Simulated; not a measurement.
Question: The table gives one normalised radial function P(r) = r R(r) (large component) of Fr4+ in [Xe] 4f14 5d10 6s1 6p3 6d1 (r in bohr). Method: Dirac Kohn-Sham, PBE, spin-unpolarised, spherical densities, point nucleus; open shells are shared between the two j in proportion to 2j + 1; computed with a radial shooting solver on a logarithmic mesh with Libxc functionals.

r           P
0.001061   0.0555
0.001438   0.0673
0.001949   0.0804
0.002642   0.0940
0.003609   0.1067
0.004891   0.1150
0.006629   0.1149
0.008984   0.1006
0.01218    0.0656
0.0165     0.0065
0.02236   -0.0718
0.03031   -0.1469
0.04108   -0.1761
0.05567   -0.1106
0.07605    0.0605
0.1031     0.2262
0.1397     0.2049
0.1893    -0.0721
0.2566    -0.3387
0.3477    -0.1923
0.4713     0.3018
0.6387     0.5091
0.8656     0.0343
1.173     -0.6804
1.59      -0.9376
2.172     -0.6347
2.944     -0.2351
3.99      -0.0436
5.407     -0.0034
7.328     -0.0001

Which n and l does it have? It may be an empty orbital.

Answer: n = 6, l = 0: the number of nodes gives n - l - 1 = 5, the rise at small r points to l (this Dirac orbital starts as r^gamma with gamma = sqrt((l + 1)^2 - (Z/c)^2) = 0.77; the j = 1/2 orbital of l + 1 starts with the same power, but with a smaller coefficient, and then steepens), and the extent must fit the shell. The curve is that of 6s1/2. 6s1/2: eigenvalue -68.689 eV, 5 radial nodes at r = 0.0170, 0.0690, 0.178, 0.395, 0.878 bohr, <r> = 1.66 bohr, 90 % of the charge inside 2.35 bohr.

The calculation behind this took 0.32 s of wall time on one thread of Arm Neoverse N1. The host was shared with other jobs, which can slow a run.
